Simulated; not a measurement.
Compare A (`C=C[Si](N)(O)Cl`) with its isomer B (`NC(=O)[SiH2]CCl`).

Computed with an electronic-structure code on PBE0-D4/def2-TZVP structures; ΔE is electronic, products minus reactants. CCSD(T)/CBS adds triple-zeta CCSD(T) − MP2 to the extrapolated MP2 energy (def2 sets, frozen cores). Functionals use def2-TZVPP. B3LYP here is the variant with VWN-RPA as its local correlation; programs differ in this. One conformer a species, not always the lowest.

**Question.** Which isomer does CCSD(T)/CBS put lower? Give the gap. (Best estimate.)

**Answer.** The program gave: A, by 81.7 kcal/mol.

**Question.** Give E(B) − E(A) in kcal/mol with CCSD(T)/def2-TZVPP, B2PLYP, B3LYP-D4, r2SCAN-D4, HF/def2-TZVPP, MP2/def2-TZVPP, CCSD/def2-TZVPP. (Estimate.)

**Answer.** The program gave: CCSD(T)/def2-TZVPP 79.8, B2PLYP 77.3, B3LYP-D4 75.5, r2SCAN-D4 75.7, HF/def2-TZVPP 81.8, MP2/def2-TZVPP 82.4, CCSD/def2-TZVPP 81.1. None reverses the order clearly.

Largest T1 diagnostic: 0.014.

From PBE to PBE0 (25 % exact exchange), in def2-TZVPP and without D4, E(B) − E(A) moves by +5.3 kcal/mol. The D4 term adds +1.5 kcal/mol with B3LYP and +0.8 kcal/mol with PBE0; it sums over pairs of atoms, weighted by their polarisabilities, and B3LYP, whose exchange is more repulsive, gets the larger term.

Wall-clock times of runs on species here (12 atoms): PBE0-D4/def2-TZVPP single point (2 runs), 2.4 to 2.6 s each; PBE0-D4/def2-TZVP relaxation (2 runs), 20 to 22 s each. They ran on one NVIDIA H100 GPU, with 2 threads of AMD EPYC 7R13. The hosts and some GPUs were shared, and the program was a development build.
